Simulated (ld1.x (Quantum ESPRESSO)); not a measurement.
**Transferability test, PAW potential for Rb (Z = 37)**

ld1.x (Quantum ESPRESSO) 7.5 input, shortened:

```
&input
   title='Rb', zed=37., rel=1, dft='PBE', iswitch=3,
   config='[Kr] 4d0 5s0.5 5p0'
 /
 &inputp
   pseudotype=3, lpaw=.true., tm=.true., lloc=-1, rcloc=2.50,
   nlcc=.false.,
   which_augfun='BESSEL', rmatch_augfun=2.40
 /
6
4S  1  0   2.00   0.00  2.65  2.80  0.0
5S  2  0   0.50   0.00  2.65  2.80  0.0
4P  2  1   6.00   0.00  2.40  2.90  0.0
5P  3  1   0.00   0.00  2.40  2.90  0.0
4D  3  2   0.00   0.00  3.60  4.80  0.0
4D  3  2   0.00   0.35  3.60  4.80  0.0
 &test
   configts(1)='4s2 4p6 4d0 5s0.5 5p0'
 /
```

Energies are relative to the spin-unpolarised reference configuration 4s2 4p6 4d0 5s0.5 5p0; without spin polarisation the order of configurations can differ from experiment. Not all tests gave a result: test run stopped at test 4 of 7 (negative rho).

Its overlap operator is not positive definite in a basis up to 400 Ry (lowest eigenvalue s -0.02, p -2.09, d -2.34), so the file is unfit for use: the generalised eigenproblem breaks down once the basis is large enough, and its test numbers describe a broken file.

```tsv
valence configuration	charge	ΔE all-electron (eV)	error AE − PS (meV)
4s2 4p6 4d0 5s1 5p0	0	-1.578	+2.2
4s2 4p6 4d0 5s0 5p0	+1	2.576	+7.2
4s2 4p6 4d0 5s0 5p1	0	-0.058	+9.3
```

The ghost test of this file was not conclusive.

Time and hardware: the calculation behind this took 1.9 s (wall time) on one thread (processor not recorded).
